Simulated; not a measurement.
The numbers below are computed, except where a source is named.
Exchange energies: the exact (Fock) value of the Kohn-Sham orbitals and density-functional approximations, in hartree. Species: Au [Xe] 4f14 5d10 6s1; Po73+ [Ne] 3s1; P3+ [Ne] 3s2; Ac3+ [Rn]; Nd59+ 1s1. Level of theory: non-relativistic Kohn-Sham, exchange-only B88, spin-polarised, spherical densities, point nucleus (a radial shooting solver on a logarithmic mesh with Libxc functionals). Every spin shell is full or empty, so the densities are truly spherical. Functionals are evaluated on that one density, not self-consistently.

[
 {"functional": "exact", "Au": "-338.019", "Po73+": "-145.878", "P3+": "-21.6189", "Ac3+": "-407.900", "Nd59+": "-18.7453"},
 {"functional": "LDA", "Au": "-325.25", "Po73+": "-134.51", "P3+": "-19.836", "Ac3+": "-392.90", "Nd59+": "-16.079"},
 {"functional": "PBE", "Au": "-337.00", "Po73+": "-144.68", "P3+": "-21.516", "Ac3+": "-406.34", "Nd59+": "-18.353"},
 {"functional": "revPBE", "Au": "-337.29", "Po73+": "-145.32", "P3+": "-21.615", "Ac3+": "-406.66", "Nd59+": "-18.627"},
 {"functional": "PW91", "Au": "-338.32", "Po73+": "-145.29", "P3+": "-21.605", "Ac3+": "-407.89", "Nd59+": "-18.409"},
 {"functional": "PW86", "Au": "-336.87", "Po73+": "-145.92", "P3+": "-21.759", "Ac3+": "-405.99", "Nd59+": "-18.678"},
 {"functional": "WC", "Au": "-336.05", "Po73+": "-143.34", "P3+": "-21.271", "Ac3+": "-405.30", "Nd59+": "-17.988"},
 {"functional": "AM05", "Au": "-325.91", "Po73+": "-135.98", "P3+": "-20.073", "Ac3+": "-393.63", "Nd59+": "-16.680"},
 {"functional": "B86b", "Au": "-338.17", "Po73+": "-145.56", "P3+": "-21.656", "Ac3+": "-407.68", "Nd59+": "-18.531"},
 {"functional": "G96", "Au": "-339.72", "Po73+": "-145.91", "P3+": "-21.646", "Ac3+": "-409.64", "Nd59+": "-18.669"},
 {"functional": "r2SCAN", "Au": "-337.53", "Po73+": "-145.69", "P3+": "-21.621", "Ac3+": "-406.93", "Nd59+": "-18.746"},
 {"functional": "MS2", "Au": "-335.89", "Po73+": "-145.49", "P3+": "-21.659", "Ac3+": "-405.00", "Nd59+": "-18.746"},
 {"functional": "TASK", "Au": "-331.90", "Po73+": "-142.04", "P3+": "-20.955", "Ac3+": "-400.65", "Nd59+": "-18.746"}
]

Time and hardware: 5 timed runs behind this needed 0.08 to 0.44 s of wall time each (median 0.17 s), on one thread (processor not recorded).
